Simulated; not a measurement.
Results at the PBE0-D4/def2-TZVP geometry: size of the dipole moment (ωB97M-V/def2-TZVPP) 4.36 D; HOMO–LUMO gap (B3LYP/def2-TZVPP) 6.12 eV; HOMO energy (PBE/def2-TZVPP) -5.44 eV.

Each molecule was computed in one conformer, which needn't be the lowest.

(1) Which molecule gave them?
A. `C=C[SiH](N)Cl`
B. `[CH3][SbH][CH2]N`
C. `N/C=C/[SiH2]Cl`
D. `F[SiH2][CH2][AlH2]`

Results:

(1) C. The others give `F[SiH2][CH2][AlH2]`: 1.43, 6.32, -7.22; `C=C[SiH](N)Cl`: 1.82, 6.68, -6.44; `[CH3][SbH][CH2]N`: 0.88, 5.44, -4.83.

B3LYP here is the variant with VWN-RPA as its local correlation; programs differ in this.

Wall times of runs on species here: PBE0-D4/def2-TZVP vibrational analysis (2 runs), 2.9 min each. They ran on 2 to 4 threads of Arm Neoverse V1 (where recorded). Some shared hosts; development build.
